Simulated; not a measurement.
Results at the PBE0-D4/def2-TZVP geometry: zero-point energy (PBE0-D4/def2-TZVP) 107.1 kJ/mol; HOMO energy (B3LYP/def2-TZVPP) -6.70 eV; LUMO energy (PBE0/def2-TZVPP) -2.23 eV.

(1) Which molecule gave them?
A. `[AlH2][C]#C[O][SbH2]`
B. `F[C@H]1C[C@@H]1[ZnH]`
C. `S[SiH2][SeH]`
D. `N=[C]1[O][GeH2]1`

Results:

(1) A. The others give `N=[C]1[O][GeH2]1`: 102.2, -6.91, -1.75; `S[SiH2][SeH]`: 92.0, -6.94, -0.31; `F[C@H]1C[C@@H]1[ZnH]`: 182.7, -7.16, -0.62.

B3LYP here is the variant with VWN-RPA as its local correlation; programs differ in this.

Wall times of runs on species here: PBE0-D4/def2-TZVP vibrational analysis (4 runs), 87 s to 2.4 min each. They ran on 2 to 4 threads of various Arm Neoverse and Intel Xeon processors. Shared hosts; development build.
